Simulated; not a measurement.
`Cl[CH2][AlH][Cl]` + NH₃ → `[NH2][AlH][CH2]Cl` + HCl at 500 K and 1 bar (ligand exchange at the Al–Cl bond).

Calculated with an electronic-structure code (gas phase, PBE0-D4/def2-TZVP geometries, no zero-point term in ΔE). CBS: MP2 limit from def2 TZ/QZ plus the TZ coupled-cluster correction, frozen cores. This one scheme is used for every species. One conformer a species, not always the lowest. Close contacts that the SMILES don't draw, and that count in the energies: Al···Cl 2.46 Å in `Cl[CH2][AlH][Cl]`; Cl···Al 2.70 Å in `[NH2][AlH][CH2]Cl`.

```json
{"species": "`Cl[CH2][AlH][Cl]`", "CCSD(T)/CBS energy (Eh)": "-1201.49759", "H − E (kJ/mol)": "132.8", "S (J/(mol·K))": "380.2"}
{"species": "NH₃", "CCSD(T)/CBS energy (Eh)": "-56.50880", "H − E (kJ/mol)": "108.2", "S (J/(mol·K))": "211.8"}
{"species": "`[NH2][AlH][CH2]Cl`", "CCSD(T)/CBS energy (Eh)": "-797.59469", "H − E (kJ/mol)": "201.6", "S (J/(mol·K))": "397.3"}
{"species": "HCl", "CCSD(T)/CBS energy (Eh)": "-460.38127", "H − E (kJ/mol)": "32.5", "S (J/(mol·K))": "201.9"}
```

H − E and S are ideal-gas, rigid-rotor, harmonic terms from PBE0-D4/def2-TZVP, for one conformer and one mirror image of each species. 1 Eh = 2625.50 kJ/mol, R = 8.31446 J/(mol·K).

**Question.** By hand: ΔE, ΔH, ΔS and ΔG.

**Answer.** ΔE = (-797.59469) + (-460.38127) − (-1201.49759) − (-56.50880) = 0.03043 Eh = 79.9 kJ/mol. Δ(H − E) = 201.6 + 32.5 − 132.8 − 108.2 = -6.9, so ΔH = 73.0 kJ/mol. ΔS = 397.3 + 201.9 − 380.2 − 211.8 = 7.2 J/(mol·K). ΔG = 73.0 − 500 × (7.2)/1000 = 69.4 kJ/mol.

**Question.** By hand: the equilibrium constant, and the temperature at which ΔG would vanish if ΔH and ΔS stayed fixed.

**Answer.** log₁₀ K = −ΔG/(RT ln 10) = -7.3. ΔG = 0 at ΔH/ΔS = 10139 K, far beyond where these terms or the molecules hold.

The number of gas molecules stays the same, so ΔS is small and ΔH decides. A doubt of 5 kJ/mol in ΔE shifts log₁₀ K by 0.5 here. Other conformers and mirror images would add mixing entropy, several J/(mol·K) or more a flexible species. These are equilibria of isolated gas molecules and say nothing of rates. Largest T1 diagnostic: 0.010 (customary marks: 0.02 for closed shells, 0.045 for open ones).

Wall-clock times of runs on species here (2 to 9 atoms): PBE0-D4/def2-TZVP relaxation (4 runs), 0.65 to 28 s each; PBE0-D4/def2-TZVP vibrational analysis (4 runs), 1.5 s to 2.6 min each. They ran on 2 threads of AMD EPYC 7R13 or Arm Neoverse V1 (where recorded). Some hosts were shared with other jobs. The program was a development build.
